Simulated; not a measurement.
Species: Bk II. Configuration: [Rn] 5f9 7s1 (the NIST ground configuration).

All-electron calculation, Dirac Kohn-Sham, Wu-Cohen GGA, spin-unpolarised, spherical densities, finite nucleus; open shells fill j = l - 1/2 first; Fermi nuclear charge, rms radius 5.82 fm (estimated from 0.836 A^(1/3) + 0.57 fm). Program: a radial shooting solver on a logarithmic mesh with Libxc functionals.

Energy parts (hartree):
| part | energy |
|---|---|
| total | -32197.1041 |
| kinetic | 40594.2069 |
| electron-nucleus | -84167.0127 |
| Hartree | 11902.4477 |
| exchange-correlation | -526.7459 |

Orbitals (lengths in bohr, moments of r in powers of bohr; r(90%) holds 90 % of the orbital's charge):
| orbital | occ. | eigenvalue (hartree) | r(90%) | small-component weight |
|---|---|---|---|---|
| 1s1/2 | 2 | -4839.699 | 0.0235 | 1.44e-01 |
| 2s1/2 | 2 | -922.6994 | 0.0827 | 3.44e-02 |
| 2p1/2 | 2 | -892.6914 | 0.0712 | 3.46e-02 |
| 2p3/2 | 4 | -709.0781 | 0.0857 | 2.86e-02 |
| 3s1/2 | 2 | -236.9596 | 0.201 | 1.19e-02 |
| 3p1/2 | 2 | -222.9718 | 0.193 | 1.19e-02 |
| 3p3/2 | 4 | -180.0817 | 0.220 | 1.01e-02 |
| 3d3/2 | 4 | -157.8429 | 0.196 | 9.99e-03 |
| 3d5/2 | 6 | -149.4138 | 0.203 | 9.56e-03 |
| 4s1/2 | 2 | -62.32787 | 0.421 | 4.41e-03 |
| 4p1/2 | 2 | -55.86138 | 0.422 | 4.31e-03 |
| 4p3/2 | 4 | -44.38186 | 0.475 | 3.62e-03 |
| 4d3/2 | 4 | -34.08596 | 0.478 | 3.41e-03 |
| 4d5/2 | 6 | -32.01534 | 0.494 | 3.25e-03 |
| 4f5/2 | 6 | -18.45269 | 0.491 | 2.91e-03 |
| 4f7/2 | 8 | -17.88939 | 0.499 | 2.84e-03 |
| 5s1/2 | 2 | -14.28800 | 0.849 | 1.49e-03 |
| 5p1/2 | 2 | -11.66524 | 0.884 | 1.39e-03 |
| 5p3/2 | 4 | -8.77571 | 0.999 | 1.14e-03 |
| 5d3/2 | 4 | -4.92114 | 1.13 | 9.31e-04 |
| 5d5/2 | 6 | -4.49148 | 1.17 | 8.75e-04 |
| 5f5/2 | 6 | -0.38861 | 1.99 | 4.26e-04 |
| 5f7/2 | 3 | -0.33538 | 2.10 | 4.01e-04 |
| 6s1/2 | 2 | -2.21948 | 1.90 | 3.57e-04 |
| 6p1/2 | 2 | -1.45323 | 2.16 | 2.83e-04 |
| 6p3/2 | 4 | -1.00936 | 2.57 | 2.00e-04 |
| 6d3/2 | 0 | -0.25411 | 4.56 | 6.93e-05 |
| 6d5/2 | 0 | -0.23231 | 4.88 | 6.00e-05 |
| 7s1/2 | 1 | -0.33703 | 5.24 | 4.59e-05 |
| 7p1/2 | 0 | -0.21200 | 6.65 | 2.82e-05 |
| 7p3/2 | 0 | -0.17455 | 7.66 | 2.15e-05 |

The highest occupied level is 5f7/2 at -9.126 eV. The density falls to 0.001 e/bohr^3 at r = 4.45 bohr. Summed over all electrons, <r^2> = 70.36 bohr^2, which gives a Langevin (diamagnetic) susceptibility term of -55.7 x 10^-6 cm^3/mol. For comparison, the ionisation energy in NIST's Atomic Spectra Database is 11.9 eV (semi-empirical). In exact Kohn-Sham theory the highest level is minus the ionisation energy, but local and semilocal functionals leave it too shallow, through self-interaction and a potential that decays too fast; potentials with the right tail come closer.

Beside tabulated values, note that spin-unpolarised runs miss the spin-polarisation part of the exchange energy of open shells.

Time and hardware: the calculation behind this needed 0.31 s (wall time) on one thread (processor not recorded).
